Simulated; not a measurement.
`[AlH2][SiH2][O][AlH][SiH3]` + `BCO` → `BCO[SiH3]` + `[AlH2][O][SiH2][AlH2]`  (cleavage of the Si–Al bond)

Computed with an electronic-structure code on PBE0-D4/def2-TZVP structures; ΔE is electronic, products minus reactants. CCSD(T)/CBS is the MP2 limit (def2-TZVPP, def2-QZVPP) plus CCSD(T) − MP2 in def2-TZVPP, frozen cores. Functionals use def2-TZVPP. Each species was taken in one conformer, which may not be the lowest. Close contacts that the SMILES don't draw, and that count in the energies: H···Al 1.82 Å in `[AlH2][SiH2][O][AlH][SiH3]`; O···B 1.68 Å in `BCO`.

CCSD(T)/CBS gives -5.9 kcal/mol.

(1) Another level gave 0.0 kcal/mol. Which?
A. CCSD(T)/def2-TZVPP
B. r2SCAN/def2-TZVPP
C. B2PLYP/def2-TZVPP
D. BHLYP/def2-TZVPP

Largest T1 diagnostic among the species: 0.015.

Answers

(1) B. r2SCAN 0.0, BHLYP -19.4, CCSD(T)/def2-TZVPP -5.7, B2PLYP -12.2 kcal/mol.

The D4 term adds +3.7 kcal/mol with B3LYP and +1.9 kcal/mol with PBE0; it sums over pairs of atoms, weighted by their polarisabilities, and B3LYP, whose exchange is more repulsive, gets the larger term. From PBE to PBE0 (25 % exact exchange), in def2-TZVPP and without D4, ΔE moves by −3.6 kcal/mol. In def2-TZVPP, CCSD(T) changes the Hartree–Fock value by +29.0 kcal/mol (the triples alone add +4.5 kcal/mol) and MP2 changes it by +27.9 kcal/mol.

B3LYP here is the variant with VWN-RPA as its local correlation; programs differ in this.

CCSD(T)/CBS has its own doubt, a few kJ/mol and more with outer-core shells, so smaller differences from it don't rank the levels.

Wall-clock times of runs on species here (8 to 13 atoms): PBE0-D4/def2-TZVPP single point (4 runs), 1.6 to 7 s each; MP2/def2-QZVPP single point (4 runs), 10 to 42 s each; PBE0-D4/def2-TZVP vibrational analysis (4 runs), 49 s to 5 min each; CCSD(T)/def2-TZVPP single point (4 runs), 20 s to 15 min each. They ran on 2 to 4 threads of Arm Neoverse V2 or Intel Xeon Platinum 8488C (where recorded). Some hosts were shared, so the times are rough. The program was a development build.
